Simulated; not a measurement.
fac-W(N2)3(CO)3 (WC₃N₆O₃), relaxed as a triplet with UKS PBE-D4/def2-SVP, starting from the PBE-D4/def2-SVP geometry of the neutral singlet. Force threshold 0.03 eV/Å.

In the def2 sets W takes a core potential; there is no spin–orbit coupling. The name describes the singlet; other states may take another shape. At PBE-D4/def2-SVP a singlet of charge 0 lies 2.61 eV below the triplet, each at its own geometry.

Start:

```tsv
atom	x (Å)	y (Å)	z (Å)
W1	-0.004	-0.015	0.023
N2	1.748	1.073	-0.492
N3	2.677	1.650	-0.764
C4	-1.676	-1.047	0.501
O5	-2.633	-1.643	0.785
N6	-0.092	-0.714	-1.982
N7	-0.139	-1.085	-3.045
C8	0.083	0.663	1.926
O9	0.130	1.042	3.024
N10	-1.157	1.668	-0.571
N11	-1.770	2.560	-0.886
C12	1.102	-1.615	0.577
O13	1.731	-2.536	0.905
```

```csv
step,energy (eV),largest force component (eV/Å),SCF passes
1,-19987.9489,1.279,80
2,-19988.0533,0.524,48
3,-19988.0806,0.657,48
4,-19988.0965,0.749,46
5,-19988.1006,0.773,44
6,-19988.1084,0.587,37
7,-19988.1171,0.139,44
8,-19988.1276,0.204,42
9 (rejected),-19987.9679,4.094,45
10,-19988.1454,0.496,43
11,-19988.1475,1.494,43
12,-19988.1648,0.463,38
13,-19988.1810,0.501,38
14,-19988.1886,0.963,42
15,-19988.1955,0.770,39
16,-19988.1991,0.400,38
17,-19988.2022,0.048,36
18 (rejected),-19988.2000,0.715,42
19,-19988.2043,0.063,34
20 (rejected),-19988.2043,0.071,37
21,-19988.2049,0.025,31
```

Force components are those of the run's own axes.

End:

```xyz
13

W     0.236   -0.281    0.065
N     1.778    1.039   -0.510
N     2.576    1.763   -0.860
C    -1.553   -1.183    0.388
O    -2.588   -1.693    0.545
N    -0.043   -0.715   -1.979
N    -0.186   -0.898   -3.089
C     0.301    0.617    1.887
O     0.348    1.156    2.917
N    -1.332    2.199   -1.018
N    -2.226    2.702   -0.579
C     1.103   -1.884    0.866
O     1.586   -2.821    1.365
```

Bonds lost: W1–N10 (atoms count from 1).

No frequencies were taken in this run, so the end may be a saddle point.

Run time 54 s (2 threads of AMD EPYC 7R13 on a shared host and a share (18 GiB) of an NVIDIA H100 80GB HBM3), peak host memory 0.87 GiB.
